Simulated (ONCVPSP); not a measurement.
**How hard is this chromium (Cr) ONCV potential?**

* Element: Cr (Z = 24)
* Generator: ONCVPSP 4.0.1
* Type: optimised norm-conserving Vanderbilt (ONCV)
* Functional: PBEsol
* Relativity: scalar-relativistic
* Frozen core: [Ar]
* Valence charge: 6
* Reference configuration: 3d5 4p1
* Partial waves: s scattering state at 0.03 Ha: rc 3.40 bohr, ncon 5, nbas 8, qcut 2.1 1/bohr, 3 projectors, debl 1.9 Ha; 4p: rc 4.00 bohr, ncon 4, nbas 7, qcut 2.4 1/bohr, 3 projectors, debl 1.1 Ha; 3d: rc 1.80 bohr, ncon 3, nbas 8, qcut 7.8 1/bohr, 2 projectors, debl 3.9 Ha
* Local potential: polynomial inside 1.15 bohr (lpopt 3, dvloc0 0 Ha)
* Core correction: none

In the s channel the program set the typed energies aside and used 0.050, 1.950, 3.850 Ha.

Q: For each optimised wave give the share of its norm inside rc, the residual kinetic energy above qcut (Ha) and the cutoffs (Ha) for errors of 10, 1, 0.1 and 0.01 mHa per electron.

A:

```tsv
wave	norm inside rc	residual KE	10 mHa	1 mHa	0.1 mHa	0.01 mHa
s projector 1	0.146	1.2e-03	0.5	2.5	10.9	13.9
s projector 2	0.229	1.8e-01	7.2	16.2	19.1	21.4
s projector 3	0.146	9.8e-01	8.6	21.2	25.8	29.4
4p	0.391	7.2e-06	0.5	0.8	1.4	2.7
p projector 2	0.347	3.2e-03	2.1	3.5	10.4	12.7
p projector 3	0.192	2.9e-02	3.6	6.3	12.9	15.3
3d	0.738	1.7e-05	20.9	24.9	27.9	41.1
d projector 2	0.154	5.3e-04	24.9	29.5	77.5	155.2
```

The occupied waves need 25 Ha and 28 Ha for 1 and 0.1 mHa. Note: no bound ghost flagged but for a GHOST(-) flag that falls on a real empty level of the atom; GHOST(+) flagged for s at 77.5 eV, p at 79.0 eV, s at 381.9 eV.

Cost: the ONCVPSP run behind this needed 5.6 s of wall time on one thread (processor not recorded).
